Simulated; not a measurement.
Ga, 31 electrons, occupied as [Ar] 3d10 4s2 4p1 (the NIST ground configuration).

Method: scalar-relativistic Kohn-Sham, BLYP, spin-polarised, spherical densities, finite nucleus; open shells are filled with parallel spins first; Fermi nuclear charge, rms radius 3.9973 fm; computed with a radial shooting solver on a logarithmic mesh with Libxc functionals.

Energy parts (hartree):
total: -1944.32067
kinetic: 1977.45809
electron-nucleus: -4685.16014
Hartree: 839.24462
exchange-correlation: -75.86324

Orbitals (lengths in bohr, moments of r in powers of bohr):
orbital  occ.  eigenvalue (hartree)     <r^2>   <1/r>
1s up       1             -376.0379  0.003178   31.30
1s down     1             -376.0372  0.003178   31.30
2s up       1             -46.39305   0.05599   6.845
2s down     1             -46.39296   0.05599   6.845
2p up       3             -40.39469   0.04458   6.715
2p down     3             -40.39424   0.04458   6.715
3s up       1              -5.42901    0.4910   2.185
3s down     1              -5.42841    0.4909   2.185
3p up       3              -3.62220    0.5447   2.031
3p down     3              -3.62145    0.5444   2.031
3d up       5              -0.69778    0.8697   1.647
3d down     5              -0.69570    0.8609   1.650
4s up       1              -0.33424     6.374  0.5592
4s down     1              -0.31495     6.370  0.5621
4p up       1              -0.09930     13.88  0.3867
4p down     0              -0.08092     15.12  0.3771

The highest occupied level is 4p up at -2.702 eV. The electron density at the nucleus is 2.857e+04 e/bohr^3 (large components only).

The calculation behind this took 0.33 s on one thread (processor not recorded).
